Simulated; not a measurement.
Species: Pr2+. Configuration: [Xe] 4f3.

Calculated with a radial shooting solver on a logarithmic mesh with Libxc functionals: Dirac Kohn-Sham, Wu-Cohen GGA, spin-unpolarised, spherical densities, point nucleus; open shells fill j = l - 1/2 first.

Energy parts (eV):
| part | energy |
|---|---|
| total | -251464.66 |
| kinetic | 270496.63 |
| electron-nucleus | -612955.91 |
| Hartree | 96859.50 |
| exchange-correlation | -5864.87 |

Orbitals (lengths in bohr, moments of r in powers of bohr; r(90%) holds 90 % of the orbital's charge):
| orbital | occ. | eigenvalue (eV) | <1/r> | r(90%) |
|---|---|---|---|---|
| 1s1/2 | 2 | -41787.67 | 64.69 | 0.0435 |
| 2s1/2 | 2 | -6729.983 | 15.28 | 0.159 |
| 2p1/2 | 2 | -6361.987 | 15.26 | 0.142 |
| 2p3/2 | 4 | -5879.672 | 13.77 | 0.150 |
| 3s1/2 | 2 | -1461.392 | 5.525 | 0.400 |
| 3p1/2 | 2 | -1304.782 | 5.439 | 0.393 |
| 3p3/2 | 4 | -1209.248 | 5.066 | 0.411 |
| 3d3/2 | 4 | -935.6721 | 4.934 | 0.384 |
| 3d5/2 | 6 | -915.0798 | 4.840 | 0.389 |
| 4s1/2 | 2 | -300.2857 | 2.291 | 0.895 |
| 4p1/2 | 2 | -241.6959 | 2.186 | 0.932 |
| 4p3/2 | 4 | -221.1091 | 2.062 | 0.973 |
| 4d3/2 | 4 | -124.8934 | 1.840 | 1.09 |
| 4d5/2 | 6 | -121.2856 | 1.809 | 1.10 |
| 4f5/2 | 3 | -13.9593 | 1.202 | 2.02 |
| 4f7/2 | 0 | -13.6128 | 1.188 | 2.05 |
| 5s1/2 | 2 | -51.7028 | 0.8817 | 2.17 |
| 5p1/2 | 2 | -36.0868 | 0.7753 | 2.47 |
| 5p3/2 | 4 | -33.2563 | 0.7326 | 2.59 |

The highest occupied level is 4f5/2 at -13.959 eV. For comparison, the ionisation energy in NIST's Atomic Spectra Database is 21.624 eV (measured). In exact Kohn-Sham theory the highest level is minus the ionisation energy, but local and semilocal functionals leave it too shallow, through self-interaction and a potential that decays too fast; potentials with the right tail come closer.

Beside tabulated values, note that spin-unpolarised runs miss the spin-polarisation part of the exchange energy of open shells.

Timing: the run behind this took 0.22 s of wall time on one thread of Arm Neoverse N1. The host was shared with other jobs, which can slow a run.
